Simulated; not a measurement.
Ds I, 110 electrons, occupied as [Rn] 5f14 6d9 7s1 (a chosen configuration; the ground configuration is not known). All-electron calculation, Dirac Kohn-Sham, PW91, spin-unpolarised, spherical densities, point nucleus; open shells fill j = l - 1/2 first. Program: a radial shooting solver on a logarithmic mesh with Libxc functionals.

Normalised radial functions P(r) = r R(r) (large component), r in bohr:

```
   r/bohr * 5f5/2 (the largest magnitude, 1.27, reaches the edge; | marks zero)
 0.002728                             *
 0.004444                             *
 0.007239                             *
  0.01179                             *
  0.01921                             *
   0.0313                             |*
  0.05099                             | *
  0.08306                             |      *
   0.1353                             |             *
   0.2204                             |            *
   0.3591                     *       |
    0.585  *                          |
   0.9529          *                  |
    1.552                       *     |
    2.529                            *|
     4.12                             *
    6.711                             *
    10.93                             *
```

5f5/2: eigenvalue -57.661 eV, 1 radial node at r = 0.308 bohr, <r> = 0.745 bohr, 90 % of the charge inside 1.13 bohr.

The calculation behind this took 0.24 s (wall time) on one thread (processor not recorded).
